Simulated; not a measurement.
`[AlH2][SiH]([SiH3])O[SiH3]` + H₂O → `[OH][AlH2]` + `[SiH3]O[SiH2][SiH3]` at 400 K and 1 bar (formal hydrolysis of the Al–Si bond).

Computed with an electronic-structure code on PBE0-D4/def2-TZVP structures; ΔE is electronic, products minus reactants. CCSD(T)/CBS adds triple-zeta CCSD(T) − MP2 to the extrapolated MP2 energy (def2 sets, frozen cores). This one scheme is used for every species. One conformer a species, not always the lowest.

```csv
species,CCSD(T)/CBS energy (Eh),H − E (kJ/mol),S (J/(mol·K))
`[AlH2][SiH]([SiH3])O[SiH3]`,-1189.88644,252.7,512.7
H₂O,-76.37941,69.8,198.6
`[OH][AlH2]`,-319.03157,88.7,271.1
`[SiH3]O[SiH2][SiH3]`,-947.28799,227.3,436.0
```

H − E and S are ideal-gas, rigid-rotor, harmonic terms from PBE0-D4/def2-TZVP, for one conformer and one mirror image of each species. 1 Eh = 2625.50 kJ/mol, R = 8.31446 J/(mol·K).

**Question.** By hand: ΔE, ΔH, ΔS and ΔG.

**Answer.** ΔE = (-319.03157) + (-947.28799) − (-1189.88644) − (-76.37941) = -0.05371 Eh = -141.0 kJ/mol. Δ(H − E) = 88.7 + 227.3 − 252.7 − 69.8 = -6.5, so ΔH = -147.5 kJ/mol. ΔS = 271.1 + 436.0 − 512.7 − 198.6 = -4.2 J/(mol·K). ΔG = -147.5 − 400 × (-4.2)/1000 = -145.8 kJ/mol.

**Question.** By hand: the equilibrium constant, and the temperature at which ΔG would vanish if ΔH and ΔS stayed fixed.

**Answer.** log₁₀ K = −ΔG/(RT ln 10) = 19.0. ΔG = 0 at ΔH/ΔS = 35119 K, far beyond where these terms or the molecules hold.

The number of gas molecules stays the same, so ΔS is small and ΔH decides. A doubt of 5 kJ/mol in ΔE shifts log₁₀ K by 0.7 here. Other conformers and mirror images would add mixing entropy, several J/(mol·K) or more a flexible species. Modes under 60 cm⁻¹, often nearly free rotors, make the harmonic entropy too high. These are equilibria of isolated gas molecules and say nothing of rates. Largest T1 diagnostic: 0.013 (customary marks: 0.02 for closed shells, 0.045 for open ones).

Wall-clock times of runs on species here (3 to 14 atoms): PBE0-D4/def2-TZVP relaxation (4 runs), 0.8 s to 3.1 min each; PBE0-D4/def2-TZVP vibrational analysis (4 runs), 0.8 s to 3 min each. They ran on 2 to 4 threads of Intel Xeon 6975P-C (where recorded). Some hosts were shared, and the program was a development build.
